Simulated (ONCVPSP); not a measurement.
## Cutoff test, rhenium (Re), ONCV

ONCVPSP 4.0.1 input, shortened (lines: element, Z, core and valence counts, functional; n l f; lmax; l rc ep ncon nbas qcut; lloc lpopt rc5 dvloc0; l nproj debl; icmod fcfact rcfact), BLYP, fully relativistic:

```
  Re 75.00   10    4  -106131      upf
    1    0    2.00
    2    0    2.00
    2    1    6.00
    3    0    2.00
    3    1    6.00
    3    2   10.00
    4    0    2.00
    4    1    6.00
    4    2   10.00
    4    3   14.00
    5    0    2.00
    5    1    6.00
    5    2    5.00
    6    0    2.00
    2
    0    1.65    0.00    5   10    5.90
    1    1.90    0.00    5    8    6.60
    2    2.30    0.00    4    8    6.30
    4    5    1.55    2.00
    0    2    0.80
    1    2    1.20
    2    2    1.70
    1    0.35    0.00
```

Open shells are filled in proportion to 2j + 1.

In the p channel the program set the typed energies aside and used -1.609, 0.250 Ha (j = l + 1/2; the other j can differ).

**Question.** For each optimised wave give the share of its norm inside rc, the residual kinetic energy above qcut (Ha) and the cutoffs (Ha) for errors of 10, 1, 0.1 and 0.01 mHa per electron.

**Answer.**

| wave | norm inside rc | residual KE | 10 mHa | 1 mHa | 0.1 mHa | 0.01 mHa |
| --- | --- | --- | --- | --- | --- | --- |
| 5s | 0.950 | 1.0e-03 | 12.7 | 17.7 | 96.6 | 113.6 |
| 6s | 0.062 | 5.0e-04 | 9.9 | 16.0 | 31.6 | 110.4 |
| 5p j=3/2 | 0.924 | 8.2e-05 | 8.5 | 12.9 | 21.3 | 51.4 |
| p projector 2 j=3/2 | 0.102 | 7.3e-05 | 7.6 | 11.3 | 21.0 | 48.1 |
| 5p j=1/2 | 0.957 | 2.7e-05 | 10.6 | 13.3 | 15.9 | 46.4 |
| p projector 2 j=1/2 | 0.120 | 4.7e-05 | 9.2 | 11.9 | 18.1 | 45.4 |
| 5d j=5/2 | 0.716 | 1.4e-06 | 10.6 | 13.8 | 16.2 | 18.5 |
| d projector 2 j=5/2 | 0.142 | 4.9e-06 | 11.0 | 14.4 | 17.0 | 19.6 |
| 5d j=3/2 | 0.752 | 2.1e-06 | 11.0 | 14.1 | 16.5 | 18.9 |
| d projector 2 j=3/2 | 0.147 | 7.3e-06 | 11.4 | 14.8 | 17.3 | 20.0 |

The occupied waves need 18 Ha and 97 Ha for 1 and 0.1 mHa.

Time and hardware: the ONCVPSP run behind this took 7.8 s of wall time on one thread (processor not recorded).
